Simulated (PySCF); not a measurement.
Structure revision by computed shifts

A compound C$_{7}$H$_{10}$F$_{2}$O$_{2}$ gives the data below (simulated from a calculation) and was assigned the structure `C[C@@H]1COC[C@H](C(F)F)C1=O`.

13C{1H} NMR (computed): δ 174.6 (C), 122.2 (CH), 65.0 (CH2), 50.8 (CH), 38.4 (CH2), 29.6 (CH), 24.5 (CH3).

1H NMR (300 MHz, computed): δ 6.20 (m, 1H), 4.70 (m, 1H), 4.35 (m, 1H), 2.66 (m, 1H), 2.12 (m, 1H), 2.08 (m, 1H), 1.63 (m, 1H), 1.11 (d, 3H).

- GIAO PBE0/pcSseg-1 shieldings
- coordinates at the GFN2-xTB level
- run in PySCF 2.14.0 with density-fitted response routines
- one computed conformer, rapidly exchanging positions averaged, non-relativistic, no solvent

Referencing at the same level of theory: 1H, 13C against TMS.

Question: Compare with the shifts computed for the proposed structure, pairing carbons in order of shift.

Answer: Mapped SMILES: `[CH3:1][C@@H:2]1[CH2:3][O:4][CH2:5][C@H:6]([CH:7]([F:8])[F:9])[C:10]1=[O:11]`. Each H is labelled by its parent atom.

| atom | computed for proposal | given list | difference |
| --- | --- | --- | --- |
| C10 | 212.4 | 174.6 | +37.8 |
| C7 | 120.5 | 122.2 | -1.7 |
| C3 | 79.1 | 65.0 | +14.1 |
| C5 | 71.0 | 50.8 | +20.2 |
| C6 | 58.2 | 38.4 | +19.8 |
| C2 | 49.7 | 29.6 | +20.1 |
| C1 | 11.2 | 24.5 | -13.3 |

The rms difference is 20.8 ppm and the largest +37.8 ppm at C10 (ketone carbonyl carbon). The carbon types in order of shift don't match either: C, CH, CH2, CH2, CH, CH, CH3 for the proposal against C, CH, CH2, CH, CH2, CH, CH3 in the data. The proposal doesn't fit.

Question: Which isomer fits?

Answer: SMILES FC([C@H]1[C@H](C)CC(=O)OC1)F.

1. Carbon types of the structure: 1 × C, 3 × CH, 2 × CH2, 1 × CH3, which accounts for all hydrogens.
2. δC 174.6: ester carbonyl carbon; lone-pair donation from the attached heteroatom keeps it upfield of a ketone carbonyl.
3. δC 122.2: sp3 CH bonded to 2 F; 2 electronegative neighbours deshield it.
4. δC 65.0: sp3 CH2 bonded to O; pulled downfield by the heteroatom.
5. δH 6.20: hydrogen on an sp3 CH bonded to 2 F; its carbon carries F, an electronegative neighbour.

Other isomers checked: FC(F)O[C@@]12CCCC[C@@H]1O2 (rms 25.8 ppm).

This is the structure that produced the data.

Splittings by 19F in the carbon and heteronuclear signals aren't shown, as no couplings were computed. Shifts are as computed. Against solution values, carbons near 30 ppm lie about +3 ppm off and those near 130 ppm about +5 ppm. Of 1211 compounds with measured shifts, 218 miss one by over three times the rms of a fit or turn the order of signals round; such compounds aren't used in these exercises. Multiplicities follow the n + 1 count of equivalent neighbours, as no J values were calculated; m marks all less simple cases, F and P coupling included.

Run times: 3 timed runs behind this (PBE0/pcSseg-1 NMR shielding; inputs of 21 atoms) took 47 to 68 s of wall time each, on one thread of Intel Xeon Platinum 8259CL (where recorded). Some hosts were shared, so the times are rough.
